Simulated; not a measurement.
CH7OSbSi can be A, `[OH][SbH][CH2][SiH3]`, or B, `C[SiH](O)[SbH2]`.

Program: an electronic-structure code. Geometries: PBE0-D4/def2-TZVP. ΔE: electronic, gas phase. CCSD(T)/CBS adds triple-zeta CCSD(T) − MP2 to the extrapolated MP2 energy (def2 sets, frozen cores). DFT in def2-TZVPP. B3LYP here is the variant with VWN-RPA as its local correlation; programs differ in this. Elements past krypton have def2 core potentials. For Sb outer-core shells are correlated without core-valence functions, which leaves a few kJ/mol of doubt a bond. Each species was taken in one conformer, which may not be the lowest.

Which is lower in electronic energy at CCSD(T)/CBS, and by how much? (An estimate is asked.)

Computed: B, by 129.3 kJ/mol.

Give E(B) − E(A) in kJ/mol with B3LYP, PBE-D4, CCSD/def2-TZVPP, B3LYP-D4, MP2/def2-TZVPP, CCSD(T)/def2-TZVPP, r2SCAN-D4. (An estimate is asked.)

Computed: B3LYP -135.6, PBE-D4 -133.2, CCSD/def2-TZVPP -134.8, B3LYP-D4 -133.3, MP2/def2-TZVPP -132.1, CCSD(T)/def2-TZVPP -131.3, r2SCAN-D4 -137.4. None reverses the order clearly.

Largest T1 diagnostic: 0.014.

In def2-TZVPP, CCSD(T) changes the Hartree–Fock value by +12.8 kJ/mol (the triples alone add +3.6 kJ/mol) and MP2 changes it by +12.0 kJ/mol. From PBE to PBE0 (25 % exact exchange), in def2-TZVPP and without D4, E(B) − E(A) moves by −8.4 kJ/mol.

Wall-clock times of runs on species here (11 atoms): PBE-D4/def2-TZVPP single point (2 runs), 2.9 to 3.1 s each; B3LYP-D4/def2-TZVPP single point (2 runs), 5.5 to 6 s each; PBE0-D4/def2-TZVP relaxation (2 runs), 49 to 58 s each; CCSD(T)/def2-TZVPP single point (2 runs), 4.1 to 4.5 min each. They ran on 4 threads of Arm Neoverse V1. The hosts were shared with other jobs. The program was a development build.
